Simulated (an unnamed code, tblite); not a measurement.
Cost and result up the ladder for C₉H₁₆, a cluster cut from hexagonal diamond (25 atoms). The state is a singlet with charge 0. Geometry: PBE-D4/def2-SVP.

```xyz
25

C     0.170   -0.924   -1.168
C     0.600   -1.227    0.281
C     1.776    1.023   -0.201
C     1.589   -0.131    0.796
C    -0.666   -1.329    1.158
C    -0.533    0.447   -1.208
C     0.437    1.571   -0.718
C    -1.814    0.368   -0.352
C    -1.521   -0.055    1.095
H     1.043   -0.941   -1.852
H    -0.522   -1.714   -1.530
H     1.114   -2.211    0.305
H     2.384    0.669   -1.062
H     2.368    1.838    0.265
H     2.576   -0.583    1.023
H     1.222    0.279    1.763
H    -1.270   -2.197    0.808
H    -0.384   -1.550    2.210
H    -0.834    0.666   -2.255
H     0.629    2.295   -1.537
H    -0.051    2.161    0.089
H    -2.507   -0.368   -0.818
H    -2.344    1.345   -0.365
H    -0.993    0.770    1.622
H    -2.470   -0.201    1.653
```

The unnamed code on 2 threads of AMD EPYC 7R13 on a shared host and a share (18 GiB) of an NVIDIA H100 80GB HBM3; xTB runs through tblite. Times are rough, summed over both states, and most runs start from the orbitals of an earlier one. B2PLYP/def2-TZVP serves as the yardstick here, not as an exact answer. The other state is a doublet.

The xTB rows come from tblite. Correlated methods freeze 9 core orbitals. HOMO above LUMO, or a gap near zero within one spin, warns that the state may not be the lowest or that an electron is smeared out.

Correlated methods converge slowly with the basis.

Raw xTB energies of ions are shifted by several eV.

| level | functions | vertical IE (eV) | difference from B2PLYP/def2-TZVP (eV) | remarks |
| --- | --- | --- | --- | --- |
| GFN2-xTB | 52 | 13.12 | 3.47 | – |
| PBE0-D4/def2-TZVP | 375 | 9.62 | -0.04 | – |
| B2PLYP/def2-TZVP (with forces) | 375 | 9.65 | 0.00 | – |
| GFN1-xTB | 68 | 14.46 | 4.81 | – |
| PBE-D4/def2-TZVP (with forces) | 375 | 9.10 | -0.55 | gap within one spin near zero (+1 doublet) |

**Question.** Estimate how long each takes.

**Answer.** PBE-D4/def2-TZVP (with forces) 10 s; PBE0-D4/def2-TZVP 16 s; B2PLYP/def2-TZVP (with forces) 26 s. On shared hardware such times vary by a factor of up to 3.
